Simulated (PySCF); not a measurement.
A geometry optimisation, step by step.

1-chloro-4-fluorobenzene, C₆H₄ClF.
Numbering: `[F:1][c:2]1[cH:3][cH:4][c:5]([Cl:6])[cH:7][cH:8]1` (hydrogens: H9 on C3; H10 on C4; H11 on C7; H12 on C8)

Method: PySCF 2.14.0, PBE0-D3(BJ)/def2-SVP geometry optimisation, gas phase; density fitting, grid level 2; the optimiser is geomeTRIC in internal coordinates, started from a GFN2-xTB structure. The frame can shift and turn from step to step; on so coarse a grid that alone can change the energy by a few meV, and forces under 0.02 eV/Å are noise.

Step 0: E = -21502.1799 eV, largest atomic force 0.967 eV/Å
```
atom  x, y, z in Å  |  force x, y, z in eV/Å
F1     -2.739    0.122   -0.077    0.619  -0.028   0.018
C2     -1.393    0.062   -0.040   -0.966   0.042  -0.022
C3     -0.669    1.241   -0.003   -0.071  -0.189  -0.010
C4      0.712    1.177    0.034   -0.019  -0.074  -0.001
C5      1.340   -0.060    0.033    0.344  -0.013   0.010
Cl6     3.065   -0.137    0.079    0.191  -0.007   0.005
C7      0.606   -1.236   -0.003   -0.013   0.075   0.008
C8     -0.776   -1.176   -0.039   -0.057   0.194  -0.004
H9     -1.183    2.188   -0.005   -0.264   0.405   0.000
H10     1.299    2.081    0.064    0.288   0.383   0.012
H11     1.110   -2.189   -0.001    0.249  -0.403   0.000
H12    -1.372   -2.074   -0.067   -0.302  -0.384  -0.015
```

Step 1: E = -21502.2077 eV, largest atomic force 0.147 eV/Å
```
atom  x, y, z in Å  |  force x, y, z in eV/Å
F1     -2.026    0.191   -0.041   -0.118   0.005  -0.004
C2     -0.700    0.131   -0.008    0.147  -0.006   0.005
C3      0.035    1.310    0.028   -0.068   0.065  -0.001
C4      1.424    1.247    0.063    0.082   0.062   0.003
C5      2.061    0.007    0.064    0.033  -0.002   0.000
Cl6     3.794   -0.071    0.108   -0.090   0.004  -0.002
C7      1.316   -1.171    0.028    0.074  -0.070   0.001
C8     -0.073   -1.109   -0.008   -0.072  -0.058  -0.001
H9     -0.490    2.269    0.027    0.024  -0.035   0.000
H10     2.020    2.162    0.092   -0.020  -0.023  -0.001
H11     1.829   -2.135    0.029   -0.018   0.026  -0.001
H12    -0.681   -2.017   -0.036    0.026   0.032   0.001
```

Step 2: E = -21502.2081 eV, largest atomic force 0.056 eV/Å
```
atom  x, y, z in Å  |  force x, y, z in eV/Å
F1     -2.025    0.194   -0.042   -0.042  -0.021  -0.001
C2     -0.697    0.131   -0.007    0.040   0.021   0.001
C3      0.035    1.312    0.028    0.002  -0.005   0.000
C4      1.425    1.249    0.063   -0.033  -0.024  -0.001
C5      2.058    0.006    0.063    0.052   0.021   0.002
Cl6     3.788   -0.066    0.108    0.008  -0.024   0.000
C7      1.317   -1.175    0.028    0.006   0.028   0.001
C8     -0.073   -1.112   -0.008   -0.029   0.005  -0.001
H9     -0.489    2.269    0.027   -0.004  -0.004   0.000
H10     2.022    2.162    0.091    0.001  -0.007   0.000
H11     1.830   -2.138    0.029    0.001   0.006   0.000
H12    -0.682   -2.017   -0.036   -0.002   0.003   0.000
```

Step 3: E = -21502.2083 eV, largest atomic force 0.032 eV/Å
```
atom  x, y, z in Å  |  force x, y, z in eV/Å
F1     -2.027    0.190   -0.042    0.019   0.010   0.001
C2     -0.698    0.132   -0.007   -0.001  -0.006  -0.001
C3      0.035    1.313    0.028    0.001  -0.029   0.000
C4      1.425    1.250    0.063   -0.006  -0.014   0.000
C5      2.060    0.008    0.063   -0.016  -0.006   0.000
Cl6     3.789   -0.074    0.108    0.013   0.014   0.000
C7      1.317   -1.172    0.028   -0.031   0.005  -0.001
C8     -0.074   -1.110   -0.007    0.022   0.023   0.001
H9     -0.490    2.269    0.027   -0.005   0.012   0.000
H10     2.021    2.162    0.091    0.006   0.011   0.000
H11     1.830   -2.135    0.029    0.006  -0.010   0.000
H12    -0.681   -2.016   -0.035   -0.008  -0.010   0.000
```

Step 4: E = -21502.2083 eV, largest atomic force under 0.02 eV/Å
```
atom  x, y, z in Å  |  force x, y, z in eV/Å
F1     -2.027    0.192   -0.041   -0.004  -0.002   0.000
C2     -0.698    0.131   -0.007    0.002   0.003   0.000
C3      0.035    1.312    0.028    0.001  -0.002   0.000
C4      1.425    1.249    0.063    0.003   0.006   0.000
C5      2.060    0.007    0.063    0.000  -0.001   0.000
Cl6     3.790   -0.071    0.108   -0.003   0.000   0.000
C7      1.317   -1.173    0.028   -0.001  -0.003   0.000
C8     -0.074   -1.110   -0.007    0.000  -0.001   0.000
H9     -0.490    2.269    0.027    0.001  -0.001   0.000
H10     2.022    2.162    0.091    0.000   0.000   0.000
H11     1.829   -2.136    0.029    0.000   0.000   0.000
H12    -0.681   -2.016   -0.035    0.001   0.001   0.000
```

**Question.** Summarise the path.

**Answer.** The energy falls by 0.65 kcal/mol from step 0 to step 4; nine tenths of that is first reached at step 1. It falls at every step. The largest force goes from 0.967 to under 0.02 eV/Å. Among the bonds F1–C2 changes most, from 1.347 to 1.331 Å; the atoms move by 0.014 Å rms after alignment.

**Question.** Follow the three bonds and two angles with the largest change from start to end.

**Answer.** 
| step | E above end (kcal/mol) | largest force (eV/Å) | F1–C2 (Å) | C8–H12 (Å) | C3–H9 (Å) | C2–C3–H9 (°) | C2–C8–H12 (°) |
| --- | --- | --- | --- | --- | --- | --- | --- |
| 0 | 0.65 | 0.967 | 1.347 | 1.078 | 1.078 | 119.9 | 119.9 |
| 1 | 0.01 | 0.147 | 1.328 | 1.093 | 1.093 | 119.4 | 119.4 |
| 2 | 0.01 | 0.056 | 1.330 | 1.091 | 1.091 | 119.5 | 119.5 |
| 3 | 0.00 | 0.032 | 1.331 | 1.091 | 1.091 | 119.4 | 119.5 |
| 4 | 0.00 | under 0.02 | 1.331 | 1.091 | 1.091 | 119.5 | 119.4 |

The cost below is that of the whole optimisation. Time: 31 s wall; peak memory 0.69 GiB. Hardware: an Arm Neoverse V2 with one thread, no GPU, shared host with 96 logical CPUs at a one-minute load of 38.
